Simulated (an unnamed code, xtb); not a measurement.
System: sum formula VOBr2, net charge 0, doublet state. The spin state was set by rule; other spins were not relaxed. SMILES: [Br][V]([Br])=[O]

Atoms: V1, O2, Br3, Br4. Bonds: V1-O2, V1-Br3, V1-Br4.

Optimised bond lengths (Å) and angles (degrees) at several levels: GFN-FF with xtb; GFN1-xTB with xtb; GFN2-xTB with xtb; B3LYP-D3(BJ)/def2-TZVP with the unnamed code. The GFN2-xTB minimum is pyramidal at V; B3LYP-D3(BJ), started from it, became planar. GFN-FF and GFN1-xTB were started from the planar (C2v) B3LYP-D3(BJ) structure and kept that symmetry; no frequencies were computed to check that it is a minimum at these two levels.

```json
[
 {"coordinate": "V1-O2", "GFN-FF": "1.586", "GFN1-xTB": "1.530", "GFN2-xTB": "1.509", "B3LYP-D3(BJ)/def2-TZVP": "1.561"},
 {"coordinate": "V1-Br3", "GFN-FF": "2.221", "GFN1-xTB": "2.324", "GFN2-xTB": "2.215", "B3LYP-D3(BJ)/def2-TZVP": "2.324"},
 {"coordinate": "O2-V1-Br3", "GFN-FF": "120.7", "GFN1-xTB": "116.5", "GFN2-xTB": "116.3", "B3LYP-D3(BJ)/def2-TZVP": "117.7"},
 {"coordinate": "Br3-V1-Br4", "GFN-FF": "118.6", "GFN1-xTB": "127.0", "GFN2-xTB": "118.4", "B3LYP-D3(BJ)/def2-TZVP": "124.7"}
]
```
